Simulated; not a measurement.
Reactions of `[BH2][GaH][SiH3]`.

Gas-phase electronic energies from the program, PBE0-D4/def2-TZVP geometries. CCSD(T)/CBS adds triple-zeta CCSD(T) − MP2 to the extrapolated MP2 energy (def2 sets, frozen cores). This one scheme is used for every species. DFT in def2-TZVPP. For Ga, Se outer-core shells are correlated without core-valence functions, which leaves a few kJ/mol of doubt a bond. Scalar relativity is left out up to krypton. Each species was taken in one conformer, which may not be the lowest.

```tsv
reaction	r2SCAN-D4 (kJ/mol)	B2PLYP (kJ/mol)	ωB97M-V (kJ/mol)	ωB97X-V (kJ/mol)
`[BH2][GaH][SiH3]` + `[CH2]1[NH][AlH]1` → `B[N]1[CH2][AlH]1` + `[SiH3][GaH2]`	-149	-154	-154	-150
`[BH2][GaH][SiH3]` + `CN[SiH2]F` → `CN([SiH3])[SiH2]F` + `[BH2][GaH2]`	-21	-26	-31	-28
`[BH2][GaH][SiH3]` + `O[SiH](F)[SeH]` → `F[SiH]([SeH])O[SiH3]` + `[BH2][GaH2]`	-70	-79	-79	-79
`[BH2][GaH][SiH3]` + H₂ → `[SiH3][GaH2]` + BH₃	-13	-27	-25	-26
`[BH2][GaH][SiH3]` + `CCO[SiH3]` → `[BH2][GaH][O]CC` + `[SiH3][SiH3]`	37	36	41	34
`[BH2][GaH][SiH3]` + `OB(F)CF` → `BCB(O)F` + `[F][GaH][SiH3]`	-223	-226	-224	-221
`[BH2][GaH][SiH3]` + `CNCN` → `BN(C)CN` + `[SiH3][GaH2]`	-166	-168	-170	-165
`[BH2][GaH][SiH3]` + `CC(=O)C(C)C(C)=O` → `[BH2][GaH][SiH2]C` + `CC(=O)CC(C)=O`	-35	-35	-32	-30
`[BH2][GaH][SiH3]` + `OBF` → `FBO[SiH3]` + `[BH2][GaH2]`	-55	-65	-64	-64
```

Q: Give the CCSD(T)/CBS values in the same order. (An estimate is asked.)

A: the program gave: -144, -27, -77, -18, 37, -222, -162, -31, -60 kJ/mol.

Largest T1 diagnostic: 0.015, for `[CH2]1[NH][AlH]1`.

Wall times of runs on species here (2 to 18 atoms): PBE0-D4/def2-TZVPP single point (24 runs), 0.05 to 14 s each on 2 to 8 threads, plus one NVIDIA H100 GPU for 2 of the runs; PBE0-D4/def2-TZVP vibrational analysis (20 runs), 0.15 s to 3.7 min each on 2 to 8 threads. They ran on various AMD EPYC, Arm Neoverse and Intel Xeon processors (where recorded). Some hosts and some GPUs were shared, so the times are rough. The program was a development build.
